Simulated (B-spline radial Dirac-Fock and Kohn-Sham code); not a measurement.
# Relativistic shifts of the levels of Pa⁺

System: protactinium as Pa⁺, [Rn] 5f2 7s2.

Both columns are ΔSCF binding energies of the configuration average from an atomic code on a B-spline grid: non-relativistic Hartree-Fock with a point nucleus, and Dirac-Fock with a finite nucleus and the Coulomb interaction alone, averaged over the two j levels with weights 2j+1.

```
shell  Hartree-Fock (eV)  Dirac-Fock (eV)  shift (eV)  shift (%)
   1s            98793.0         113314.8   +14521.79     +14.70
   2s            17230.6          21224.6    +3994.02     +23.18
   2p            16637.5          18007.5    +1369.97      +8.23
   3s             4383.7           5406.0    +1022.29     +23.32
   3p             4095.1           4484.4     +389.25      +9.51
   3d             3561.8           3529.3      -32.52      -0.91
   4s             1137.0           1409.9     +272.91     +24.00
   4p             1003.4           1100.5      +97.06      +9.67
   4d              756.3            741.5      -14.77      -1.95
   4f              413.2            374.6      -38.53      -9.32
   5s              265.3            326.9      +61.66     +23.25
   5p              211.8            228.5      +16.64      +7.86
   5d              117.5            109.2       -8.32      -7.08
   5f              20.56            12.68       -7.88     -38.32
   6s              50.80            61.30      +10.50     +20.68
   6p              33.47            34.61       +1.14      +3.40
   7s               9.83            11.02       +1.19     +12.11
```

Relativity binds 1s, 2s, 2p, 3s, 3p, 4s, 4p, 5s, 5p, 6s, 6p, 7s more strongly, among those listed most of all 4s in relative terms, and 3d, 4d, 4f, 5d, 5f more weakly, because the contracted s and p shells screen the nucleus better.

Values without a named source are computed, but for edge energies of neutral atoms, which are taken from tables.
